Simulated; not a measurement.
C2H7AgSi: structure from calculated spectroscopic constants

These gas-phase data were calculated for one isomer of C2H7AgSi at PBE0-D3(BJ)/def2-SVP (harmonic, unscaled wavenumbers; equilibrium rotational constants with average atomic masses):

```
rotational constants            : 6.176, 1.378, 1.186 GHz
all wavenumbers above 1500 cm⁻¹ : 3137, 3131, 3108, 3052, 3042, 2191, 2180
dipole moment                   : 2.10 D (PBE0/def2-TZVPD)
```

Candidates:

(1) `CC[SiH2][Ag]`, a singlet
(2) `C[SiH](C)[Ag]`, a singlet

Problem. Which candidate do the data belong to?

Solution. Candidate (1). 2 modes lie between 2000 and 2380 cm⁻¹, one for each Si–H bond, while (2) has 1.

The same quantities for all candidates:

|  | rotational constants (GHz) | wavenumbers above 1500 cm⁻¹ | dipole (D) | E above the lowest, PBE0-D3(BJ)/def2-SVP (kcal/mol) |
| --- | --- | --- | --- | --- |
| (1) | 6.176, 1.378, 1.186 | 3137, 3131, 3108, 3052, 3042, 2191, 2180 | 2.10 | 9.0 |
| (2) | 5.403, 1.52, 1.272 | 3169, 3169, 3151, 3151, 3050, 3049, 2172 | 1.61 | 0.0 |

Harmonic stretches to hydrogen usually lie a few per cent above observed fundamentals. Each candidate is one conformer. Atoms past krypton carry core potentials. Programs: an electronic-structure code.

Time and hardware: 6 timed runs behind this (inputs of 11 atoms) took 11 s to 3.2 min of wall time each (median 19 s), on 2 threads of AMD EPYC 7R43 (Zen 3). Launch command: `dft run input.yaml --threads 2 --pin off --max-ram 4350MiB --events-out events.jsonl --progress --plain --runs-dir runs`. The hosts were shared, and the program was a development build.
